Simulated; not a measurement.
## Reading a saddle point

A first-order saddle point of TiNH3OF2, singlet, PBE0-D4/def2-TZVP, with one imaginary mode of 1389i cm⁻¹:

```json
{"atom": "Ti1", "x (Å)": "-0.2720", "y (Å)": "0.3539", "z (Å)": "0.6662"}
{"atom": "O2", "x (Å)": "1.3683", "y (Å)": "-0.5426", "z (Å)": "-0.0805"}
{"atom": "N3", "x (Å)": "-0.9872", "y (Å)": "-0.3532", "z (Å)": "-0.7271"}
{"atom": "H4", "x (Å)": "0.4092", "y (Å)": "-0.6290", "z (Å)": "-0.7764"}
{"atom": "F5", "x (Å)": "-0.0788", "y (Å)": "2.1173", "z (Å)": "0.5416"}
{"atom": "F6", "x (Å)": "-0.9269", "y (Å)": "-0.1694", "z (Å)": "2.2297"}
{"atom": "H7", "x (Å)": "2.0939", "y (Å)": "-0.0238", "z (Å)": "-0.4393"}
{"atom": "H8", "x (Å)": "-1.6065", "y (Å)": "-0.7532", "z (Å)": "-1.4143"}
```

Computed with an electronic-structure code (basis: def2-TZVPP and def2-QZVPP); correlated methods freeze the cores. Extrapolation: Hartree–Fock as exp(−7.88 √X), correlation as X^−2.97.

(1) Which contacts change along the imaginary mode, and what lies on either side? (Judge from chemistry; the calculation decides.)

(2) Which side is lower, and how far does the saddle lie above each? (Judge from chemistry; the value comes from the calculation.)

T1 diagnostic: at most 0.026. The T1 diagnostic is large here, which may signal multireference character or strong orbital relaxation, so CCSD(T) is less sure. The restricted Hartree–Fock reference is unstable towards an unrestricted one at one or more of these structures.

## Answers

(1) Computed: The step is TiNH₃OF₂ ([NH2][Ti]([OH])([F])[F]) → TiNHF₂ ([NH][Ti]([F])[F]) + H₂O (still joined by a long Ti–O bond), with the molecules in contact on both sides. Shortening one way: O2–H4; lengthening the same way: Ti1–O2, N3–H4.
```
  pair  one side (Å)  saddle (Å)  other side (Å)
 O2–H4          3.06        1.19            0.96
Ti1–O2          1.77        2.01            2.11
 N3–H4          1.01        1.42            2.81
```

(2) Computed: The side with Ti1–O2, N3–H4 short is lower by 32.49 kcal/mol; the saddle lies 45.62 kcal/mol above it and 13.13 kcal/mol above the other (CCSD(T) at an estimated basis limit (MP2 extrapolated from triple and quadruple zeta, plus CCSD(T) − MP2 in triple zeta); electronic energies).

Labels in which every atom is bracketed show which atoms are joined, not bond orders.

For scale, one of the runs: CCSD(T)/def2-TZVPP, 230 basis functions, launched by `dft run in.yaml --threads 8 --pin off --events-out ev --progress --plain --max-ram 19148MiB`. The run took 84 s on 8 CPU threads of a Oxide Virtual Turin-like (shared host), with 4.6 GiB of host memory at its peak.
